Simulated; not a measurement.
The numbers below are computed, except where a source is named.
Po+, configuration [Hg] 6p3.

Code: a radial shooting solver on a logarithmic mesh with Libxc functionals. Model: Dirac Kohn-Sham, PW91, spin-unpolarised, spherical densities, point nucleus; open shells fill j = l - 1/2 first.

Energy parts (eV):
part                       energy
total                  -605439.57
kinetic                 711668.41
electron-nucleus      -1537376.93
Hartree                 231395.86
exchange-correlation    -11126.92

Orbitals (lengths in bohr, moments of r in powers of bohr; <r^-3> diverges for s and p1/2; r(max) is where P^2 peaks):
orbital,occ.,eigenvalue (eV),<r^2>,<r^4>,<r^-3>,r(max)
1s1/2,2,-93129.20,0.0003352,3.130e-07,-,0.009468
2s1/2,2,-16798.53,0.005014,0.00004440,-,0.05545
2p1/2,2,-16145.38,0.003516,0.00002604,-,0.04040
2p3/2,4,-13687.73,0.004694,0.00004325,25480,0.04835
3s1/2,2,-4082.130,0.03246,0.001597,-,0.1561
3p1/2,2,-3787.182,0.02944,0.001378,-,0.1452
3p3/2,4,-3235.005,0.03573,0.001999,6077,0.1612
3d3/2,4,-2754.300,0.02715,0.001301,1070,0.1249
3d5/2,6,-2637.742,0.02885,0.001452,863.7,0.1293
4s1/2,2,-955.1464,0.1546,0.03441,-,0.3500
4p1/2,2,-826.3988,0.1562,0.03603,-,0.3472
4p3/2,4,-689.3862,0.1866,0.05125,1516,0.3793
4d3/2,4,-480.6570,0.1921,0.05788,244.1,0.3696
4d5/2,6,-455.1028,0.2024,0.06416,192.3,0.3793
4f5/2,6,-183.6373,0.2162,0.08915,43.53,0.3325
4f7/2,8,-177.6585,0.2222,0.09420,41.15,0.3369
5s1/2,2,-179.1126,0.7344,0.7708,-,0.7538
5p1/2,2,-133.8094,0.8315,1.014,-,0.7868
5p3/2,4,-106.6294,1.010,1.505,297.0,0.8621
5d3/2,4,-42.9309,1.530,3.843,33.73,0.9818
5d5/2,6,-39.4864,1.639,4.440,25.92,1.011
6s1/2,2,-24.4272,4.616,32.02,-,1.782
6p1/2,2,-14.6512,6.683,70.67,-,2.062
6p3/2,1,-11.8917,8.553,116.1,28.92,2.324

The highest occupied level is 6p3/2 at -11.892 eV. For comparison, the ionisation energy in NIST's Atomic Spectra Database is 19 eV (semi-empirical). In exact Kohn-Sham theory the highest level is minus the ionisation energy, but local and semilocal functionals leave it too shallow, through self-interaction and a potential that decays too fast; potentials with the right tail come closer. Summed over all electrons, <r^2> = 61.29 bohr^2, which gives a Langevin (diamagnetic) susceptibility term of -48.5 x 10^-6 cm^3/mol.

Beside tabulated values, note that spin-unpolarised runs miss the spin-polarisation part of the exchange energy of open shells.

Run time: the run behind this took 0.19 s of wall time on one thread (processor not recorded).
